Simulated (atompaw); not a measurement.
Sb PAW (atompaw): all-electron and pseudo phase curves

atompaw 4.2.0.5 input, output lines left out:

```
Sb 51
GGA-PBE scalarrelativistic loggrid 1500 logderivrange -6 5 276
5 5 4 0 0 0
5 1 1
0 0 0
c
c
c
c
v
c
c
c
v
c
v
2
2.00 1.80 1.90 1.15
y
-1.65
n
y
-0.5
n
y
-2.9
n
custom polynom2 7 10 vanderbiltortho sinc
3 -0.5 ultrasoft
2.00
2.00
2.00
2.00
2.00
2.00
```

The phase is arctan(r·u′/u) with u = r·R(r), unwrapped; energies in Ry, scanned from -6 to 5 Ry. A pole is an energy at which the radial function vanishes at the test radius. The pseudo phase is shifted by a multiple of π to meet the all-electron one at the reference energy, and phase errors are pseudo minus all-electron; the curves can meet again beyond the range given. Levels narrower than the energy grid can be missing from the lists of poles.

| channel | radius (bohr) | reference energy (Ry) | poles, all-electron | poles, pseudo | unbroken range about the reference energy with phases within 0.05 rad | phase error 1 Ry above the reference energy (rad) |
| --- | --- | --- | --- | --- | --- | --- |
| s | 2.01 | -2.16 | 1.61 | 1.60 | the whole range | +0.000 |
| p | 2.01 | -1.48 | 3.53 | 3.55 | the whole range | +0.000 |
| d | 2.01 | -3.81 | -3.52 | -3.52 | below 0.7 | +0.000 |

Note: ghost states, extra bound levels that the all-electron valence spectrum of the same l lacks: s at -243.3 eV, p at -95.3 eV. A true bound ghost makes a file unfit for plane-wave use.

Phases in the d channel:

| E (Ry) | all-electron | pseudo |
| --- | --- | --- |
| -6.00 | 1.307 | 1.308 |
| -5.52 | 1.278 | 1.279 |
| -5.04 | 1.229 | 1.229 |
| -4.56 | 1.111 | 1.111 |
| -4.08 | 0.226 | 0.227 |
| -3.60 | -1.524 | -1.524 |
| -3.12 | -1.699 | -1.699 |
| -2.64 | -1.770 | -1.770 |
| -2.16 | -1.821 | -1.821 |
| -1.68 | -1.869 | -1.868 |
| -1.20 | -1.923 | -1.921 |
| -0.72 | -1.991 | -1.988 |
| -0.24 | -2.087 | -2.078 |
| 0.24 | -2.235 | -2.214 |
| 0.72 | -2.488 | -2.437 |
| 1.20 | -2.933 | -2.814 |
| 1.68 | -3.524 | -3.351 |
| 2.16 | -3.974 | -3.828 |
| 2.64 | -4.230 | -4.123 |
| 3.12 | -4.378 | -4.296 |
| 3.60 | -4.472 | -4.405 |
| 4.08 | -4.537 | -4.479 |
| 4.56 | -4.585 | -4.532 |

Cost: the atompaw run behind this took 1.7 s of wall time on one thread (processor not recorded).
